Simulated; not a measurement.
A nudged elastic band was laid between two geometries of H + H2 (3 atoms, charge 0, multiplicity 2).

All numbers below come from UKS PBE0-D4/def2-SVP.

- movable images: 9
- climbing image: yes
- spring: 5.0 eV/Å²
- optimiser: quadratic models (default)
- start path: through a guess of the saddle point
- force threshold: 0.03 eV/Å
- iteration limit: 60
- end points: relaxed

Initial state:

```xyz
3
Properties=species:S:1:pos:R:3
H 0.732 -0.071 0.051
H 1.487 -0.146 0.105
H -2.219 0.216 -0.156
```

Final state:

```xyz
3
Properties=species:S:1:pos:R:3
H -0.732 0.073 -0.052
H 2.219 -0.218 0.157
H -1.487 0.145 -0.105
```

Which bonds break or form, and what moves?

Bonds broken: H1–H2. Bonds formed: H1–H3.  The two ends are copies of one structure, up to a mirror image or an exchange of like atoms.

Give the energies along the band, and the barrier.

The forces met the threshold. The highest image is number 5 of 0 to 10, 19.4 kJ/mol above the ends, which have the same energy within 2 meV. A vibrational analysis at the climbing image gives one clearly imaginary mode, 664i cm⁻¹: a first-order saddle point.

| image | path coordinate (Å) | energy (kJ/mol) | H1–H2 (Å) | H1–H3 (Å) |
| --- | --- | --- | --- | --- |
| 0 | 0.00 | 0.0 | 0.76 | 2.97 |
| 1 | 0.32 | 0.2 | 0.76 | 2.58 |
| 2 | 0.64 | 1.5 | 0.76 | 2.19 |
| 3 | 0.96 | 5.1 | 0.77 | 1.79 |
| 4 | 1.28 | 13.0 | 0.79 | 1.39 |
| 5 | 1.60 | 19.4 | 0.94 | 0.94 |
| 6 | 1.92 | 13.0 | 1.39 | 0.79 |
| 7 | 2.24 | 5.1 | 1.79 | 0.77 |
| 8 | 2.56 | 1.5 | 2.19 | 0.76 |
| 9 | 2.88 | 0.2 | 2.58 | 0.76 |
| 10 | 3.20 | 0.0 | 2.97 | 0.76 |

What is the geometry of the highest image?


```xyz
3
Properties=species:S:1:pos:R:3
H 0.000 0.000 0.000
H 0.937 -0.092 0.066
H -0.937 0.092 -0.066
```

What are the harmonic wavenumbers there?

664i, 900, 900, 2107 cm⁻¹.

Time of the run: 13 s on 1 thread of AMD EPYC (Zen 3), on a shared host, peak memory 0.086 GiB.
